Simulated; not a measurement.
The numbers below are computed, except where a source is named.
Species: Sc VI. Configuration: [Ne] 3s2 3p4 (the NIST ground configuration). Level of theory: scalar-relativistic Kohn-Sham, BLYP, spin-polarised, spherical densities, finite nucleus; open shells are filled with parallel spins first; Fermi nuclear charge, rms radius 3.5459 fm (a radial shooting solver on a logarithmic mesh with Libxc functionals).

X-ray form factor f0, the Fourier transform of the density (f0(0) = 16):

sin(theta)/lambda (1/angstrom),f0 (electrons)
0.05,15.846
0.1,15.401
0.15,14.714
0.2,13.857
0.25,12.908
0.3,11.939
0.4,10.162
0.5,8.772
0.6,7.770
0.8,6.467
1,5.474
1.25,4.321
1.5,3.336
2,2.088

Timing: the run behind this took 0.12 s on one thread (processor not recorded).
